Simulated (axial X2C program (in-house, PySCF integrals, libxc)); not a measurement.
Spin–orbit effects down a group: molecules with Na (ions), HF

Calculated with an in-house all-electron X2C program for linear molecules (integrals from PySCF), spin-free (one-electron X2C) or two-component (2c: spin–orbit coupling with atomic mean-field Coulomb and Gaunt terms, which also bring small scalar terms), in Dyall basis sets with cores contracted in-house; open shells are unrestricted.

Basis sets: At dyall-cv3z, Br dyall-cv3z, F dyall-av3z, I dyall-cv3z, Na dyall-cv3z.

```csv
molecule,spin-free state,Re (Å),ωe (cm⁻¹),De (eV),2c state,Re 2c (Å),ωe 2c (cm⁻¹),De 2c (eV)
NaF⁺,"M_S = 1/2, Λ = 1",2.479,140.7,0.03,Ω = 3/2,2.479,140.7,0.03
NaBr⁺,"M_S = 1/2, Λ = 1",2.973,131.5,0.20,Ω = 3/2,2.973,131.7,0.19
NaI⁺,"M_S = 1/2, Λ = 1",3.164,127.7,0.28,Ω = 3/2,3.166,127.8,0.28
NaAt⁺,"M_S = 1/2, Λ = 1",3.233,123.8,0.33,Ω = 3/2,3.252,122.5,0.37
```

Q: Work out the shifts from the spin-free to the two-component result.

A: 

```tsv
molecule	2c state	ΔRe (Å)	Δωe (cm⁻¹)	ΔDe (eV)
NaF⁺	Ω = 3/2	0.000	0.0	0.00
NaBr⁺	Ω = 3/2	0.000	0.2	-0.01
NaI⁺	Ω = 3/2	0.002	0.1	0.00
NaAt⁺	Ω = 3/2	0.019	-1.3	0.04
```

Shifts of one unit in the last digit are rounding.

Fragments in 2c: Na+ + F, Br + Na+, I + Na+, At + Na+. Each entry is the lowest single determinant of a limited PBE0 search at one distance. De goes to single-determinant-based atoms at the same level (for ions the charge split of lowest energy) and is withheld (n/a) where an atom does not fit its ground term or J level. Main or longest-lived isotopes. One determinant is a doubtful description, or other states lie close, for NaF⁺, NaBr⁺, NaI⁺; these need not be ground states, and all values refer to the states named. Where the atoms have a lower orbital projection than the molecule, De at mean-field level may be about a tenth of an eV too small.

Run times: 8 timed runs behind this (inputs of 2 atoms) took 0.52 to 7.9 s of wall time each (median 2.3 s), on one thread of AMD EPYC 9B14 (Zen 4) or Arm Neoverse V1. The hosts were shared with other jobs, which can slow a run.
